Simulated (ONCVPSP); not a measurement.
# Th ONCV: all-electron and pseudo phase curves

- Element: Th (Z = 90)
- Generator: ONCVPSP 4.0.1
- Type: optimised norm-conserving Vanderbilt (ONCV)
- Functional: PBE
- Relativity: scalar-relativistic
- Frozen core: [Xe] 4f14 5d10
- Valence charge: 12
- Reference configuration: 6s2 6p6 6d2 7s1.5 (charge +0.5)
- Partial waves: 6s+7s: rc 2.70 bohr, ncon 5, nbas 10, qcut 5.8 1/bohr, 2 projectors; 6p: rc 3.15 bohr, ncon 3, nbas 7, qcut 5.5 1/bohr, 2 projectors, debl 1.5 Ha; 6d: rc 3.15 bohr, ncon 3, nbas 6, qcut 2.9 1/bohr, 1 projector; f scattering state at 0.34 Ha: rc 2.95 bohr, ncon 4, nbas 7, qcut 3.7 1/bohr, 2 projectors, debl 1.8 Ha
- Local potential: polynomial inside 2.25 bohr (lpopt 5, dvloc0 3 Ha)
- Core correction: Teter function fitted to the true core (icmod 2), fcfact 0.65

In the p channel the program set the typed energies aside and used -0.963, 0.050 Ha. In the f channel the program set the typed energies aside and used -0.245, 1.555 Ha.

The phase is arctan(r·R′/R) of the radial function R(r), unwrapped; energies in Ha, scanned from -3 to 5 Ha. A pole is an energy at which the radial function vanishes at the test radius. The pseudo phase is shifted by a multiple of π to meet the all-electron one at the reference energy, and phase errors are pseudo minus all-electron; the curves can meet again beyond the range given. Levels narrower than the energy grid can be missing from the lists of poles.

```json
{"channel": "s", "radius (bohr)": "2.73", "reference energy (Ha)": "-0.25", "poles, all-electron": "-1.70, 1.95", "poles, pseudo": "-1.70, 1.95", "unbroken range about the reference energy with phases within 0.05 rad": "below 3.9", "phase error 1 Ha above the reference energy (rad)": "+0.000"}
{"channel": "p", "radius (bohr)": "3.19", "reference energy (Ha)": "-0.96", "poles, all-electron": "-0.87, 1.69", "poles, pseudo": "-0.87, 1.67, 4.61", "unbroken range about the reference energy with phases within 0.05 rad": "below 2.6", "phase error 1 Ha above the reference energy (rad)": "+0.000"}
{"channel": "d", "radius (bohr)": "3.19", "reference energy (Ha)": "-0.21", "poles, all-electron": "0.21, 2.90", "poles, pseudo": "0.20, 2.69", "unbroken range about the reference energy with phases within 0.05 rad": "below 1.0", "phase error 1 Ha above the reference energy (rad)": "-0.011"}
{"channel": "f", "radius (bohr)": "2.99", "reference energy (Ha)": "-0.25", "poles, all-electron": "-0.17, 1.92", "poles, pseudo": "-0.17, 1.94", "unbroken range about the reference energy with phases within 0.05 rad": "below 0.4", "phase error 1 Ha above the reference energy (rad)": "+0.042"}
```

Phases in the s channel:

```json
{"E (Ha)": "-2.98", "all-electron": "1.342", "pseudo": "1.342"}
{"E (Ha)": "-2.76", "all-electron": "1.319", "pseudo": "1.319"}
{"E (Ha)": "-2.54", "all-electron": "1.286", "pseudo": "1.286"}
{"E (Ha)": "-2.32", "all-electron": "1.226", "pseudo": "1.226"}
{"E (Ha)": "-2.10", "all-electron": "1.059", "pseudo": "1.059"}
{"E (Ha)": "-1.88", "all-electron": "-0.750", "pseudo": "-0.750"}
{"E (Ha)": "-1.66", "all-electron": "-1.614", "pseudo": "-1.614"}
{"E (Ha)": "-1.44", "all-electron": "-1.744", "pseudo": "-1.744"}
{"E (Ha)": "-1.22", "all-electron": "-1.820", "pseudo": "-1.820"}
{"E (Ha)": "-1.00", "all-electron": "-1.894", "pseudo": "-1.894"}
{"E (Ha)": "-0.78", "all-electron": "-1.990", "pseudo": "-1.990"}
{"E (Ha)": "-0.56", "all-electron": "-2.141", "pseudo": "-2.141"}
{"E (Ha)": "-0.34", "all-electron": "-2.426", "pseudo": "-2.426"}
{"E (Ha)": "-0.12", "all-electron": "-3.011", "pseudo": "-3.011"}
{"E (Ha)": "0.10", "all-electron": "-3.747", "pseudo": "-3.747"}
{"E (Ha)": "0.32", "all-electron": "-4.167", "pseudo": "-4.167"}
{"E (Ha)": "0.54", "all-electron": "-4.370", "pseudo": "-4.369"}
{"E (Ha)": "0.76", "all-electron": "-4.482", "pseudo": "-4.482"}
{"E (Ha)": "0.98", "all-electron": "-4.554", "pseudo": "-4.554"}
{"E (Ha)": "1.20", "all-electron": "-4.605", "pseudo": "-4.605"}
{"E (Ha)": "1.42", "all-electron": "-4.644", "pseudo": "-4.643"}
{"E (Ha)": "1.64", "all-electron": "-4.675", "pseudo": "-4.675"}
{"E (Ha)": "1.86", "all-electron": "-4.702", "pseudo": "-4.702"}
{"E (Ha)": "2.08", "all-electron": "-4.727", "pseudo": "-4.726"}
{"E (Ha)": "2.30", "all-electron": "-4.751", "pseudo": "-4.750"}
{"E (Ha)": "2.52", "all-electron": "-4.776", "pseudo": "-4.775"}
{"E (Ha)": "2.74", "all-electron": "-4.804", "pseudo": "-4.802"}
{"E (Ha)": "2.96", "all-electron": "-4.836", "pseudo": "-4.833"}
{"E (Ha)": "3.18", "all-electron": "-4.877", "pseudo": "-4.873"}
{"E (Ha)": "3.40", "all-electron": "-4.936", "pseudo": "-4.927"}
{"E (Ha)": "3.62", "all-electron": "-5.029", "pseudo": "-5.013"}
{"E (Ha)": "3.84", "all-electron": "-5.212", "pseudo": "-5.172"}
{"E (Ha)": "4.06", "all-electron": "-5.683", "pseudo": "-5.556"}
{"E (Ha)": "4.28", "all-electron": "-6.698", "pseudo": "-6.488"}
{"E (Ha)": "4.50", "all-electron": "-7.290", "pseudo": "-7.203"}
{"E (Ha)": "4.72", "all-electron": "-7.508", "pseudo": "-7.468"}
{"E (Ha)": "4.94", "all-electron": "-7.613", "pseudo": "-7.588"}
```

Timing: the ONCVPSP run behind this needed 4.4 s of wall time on one thread (processor not recorded).
